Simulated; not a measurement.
Gas-phase electronic energies from the program, PBE0-D4/def2-TZVP geometries. CCSD(T)/CBS adds triple-zeta CCSD(T) − MP2 to the extrapolated MP2 energy (def2 sets, frozen cores). DFT in def2-TZVPP. B3LYP here is the variant with VWN-RPA as its local correlation; programs differ in this. Each species was taken in one conformer, which may not be the lowest. Close contacts that the SMILES don't draw, and that count in the energies: Cl···B 2.09 Å in `BC(C)(C)Cl`.

Consider the isomerisation: `CB(C)CCl` → `BC(C)(C)Cl`.

(1) Is it downhill or uphill in electronic energy at CCSD(T)/CBS, and by how much? (Estimate.)

(2) What do these levels give: B3LYP-D4, ωB97X-V, ωB97M-V, B2PLYP, PBE, B3LYP, MP2/def2-TZVPP, CCSD/def2-TZVPP, MP2/def2-QZVPP, HF/CBS(def2), MP2/CBS(def2), CCSD/CBS(def2)? (An estimate is asked.)

Largest T1 diagnostic among the species: 0.011.

## Answers

(1) The program gave: Uphill: ΔE = +0.72 eV.

(2) The calculation gave: B3LYP-D4 0.77, ωB97X-V 0.74, ωB97M-V 0.74, B2PLYP 0.76, PBE 0.71, B3LYP 0.81, MP2/def2-TZVPP 0.67, CCSD/def2-TZVPP 0.77, MP2/def2-QZVPP 0.68, HF/CBS(def2) 0.91, MP2/CBS(def2) 0.68, CCSD/CBS(def2) 0.78 eV.

In def2-TZVPP, CCSD(T) changes the Hartree–Fock value by −0.20 eV (the triples alone add −0.06 eV) and MP2 changes it by −0.24 eV. From PBE to PBE0 (25 % exact exchange), in def2-TZVPP and without D4, ΔE moves by +0.04 eV.

Wall-clock times of runs on species here (13 atoms): PBE0-D4/def2-TZVPP single point (2 runs), 2.9 to 3.3 s each; wB97X-V/def2-TZVPP single point (2 runs), 6.5 to 9 s each; MP2/def2-QZVPP single point (2 runs), 26 to 31 s each; CCSD(T)/def2-TZVPP single point (2 runs), 2.2 to 3.4 min each. They ran on 4 threads of Arm Neoverse V1 or Intel Xeon Platinum 8488C. The hosts were shared, so the times are rough. The program was a development build.
